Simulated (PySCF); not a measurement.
In(F)3(AsH3) (AsF3H3In), SMILES [AsH3].[F][In]([F])[F] (of its parts, which are bonded in the computed structure), neutral, multiplicity 1.

Coordinates come from a B3LYP-D3(BJ)/def2-SVP optimisation. The structure was generated by enumeration; whether it is a known compound was not checked. The def2 effective core potentials stand for the cores of In; spin–orbit coupling is left out.

Computed with PBE/def2-TZVP in PySCF.

Gas-phase values at a fixed geometry.

Problem. Estimate the frontier levels, gap, dipole moment and polarisability. (An estimate is asked for; the answer gives what the named calculation found.)

Solution. 
- highest occupied level = -8.12 eV
- lowest empty level = -3.17 eV
- orbital gap = 4.95 eV
- dipole moment = 5.79 D
- quadrupole, principal values (traceless, Buckingham form, about the centre of nuclear charge) = -8.08, -8.08, 16.15 D·Å
- mean static polarisability = 66.0 bohr³ (9.78 Å³)
- polarisability, principal values = 59.8, 59.8, 78.3 bohr³
